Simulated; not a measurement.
Reaction (substitution at a C–Si bond): `C#C[SiH](C#C)C#C` + H₂Se → `C#C[SeH]` + `C#C[SiH2]C#C`

Calculated with an electronic-structure code (gas phase, PBE0-D4/def2-TZVP geometries, no zero-point term in ΔE). CBS: MP2 limit from def2 TZ/QZ plus the TZ coupled-cluster correction, frozen cores. Functionals use def2-TZVPP. For Se outer-core shells are correlated without core-valence functions, which leaves a few kJ/mol of doubt a bond. Scalar relativity is left out up to krypton. Each species was taken in one conformer, which may not be the lowest.

```
             level  ΔE (kJ/mol)
        r2SCAN0-D4         76.9
CCSD(T)/def2-TZVPP         76.7
```

Problem. What does CCSD(T)/CBS give? (An estimate is asked.)

Solution. Computed: +79.9 kJ/mol. The listed levels differ from it by -3.0, -3.2 kJ/mol.

Largest T1 diagnostic among the species: 0.014.

In def2-TZVPP, CCSD(T) changes the Hartree–Fock value by −3.2 kJ/mol (the triples alone add −0.5 kJ/mol) and MP2 changes it by −3.1 kJ/mol. From PBE to PBE0 (25 % exact exchange), in def2-TZVPP and without D4, ΔE moves by +3.7 kJ/mol. The D4 term adds +3.3 kJ/mol with B3LYP and +2.3 kJ/mol with PBE0; it sums over pairs of atoms, weighted by their polarisabilities, and B3LYP, whose exchange is more repulsive, gets the larger term.

B3LYP here is the variant with VWN-RPA as its local correlation; programs differ in this.

CCSD(T)/CBS has its own doubt, a few kJ/mol and more with outer-core shells, so smaller differences from it don't rank the levels.

Wall times of runs on species here (3 to 11 atoms): PBE0-D4/def2-TZVPP single point (4 runs), 0.56 to 6 s each; r2SCAN0-D4/def2-TZVPP single point (4 runs), 1.3 to 9 s each; CCSD(T)/def2-TZVPP single point (4 runs), 1.4 s to 3.4 min each; PBE0-D4/def2-TZVP vibrational analysis (4 runs), 4.5 s to 4.6 min each. They ran on 2 to 4 threads of various AMD EPYC and Arm Neoverse processors (where recorded). Some hosts were shared, so the times are rough. The program was a development build.
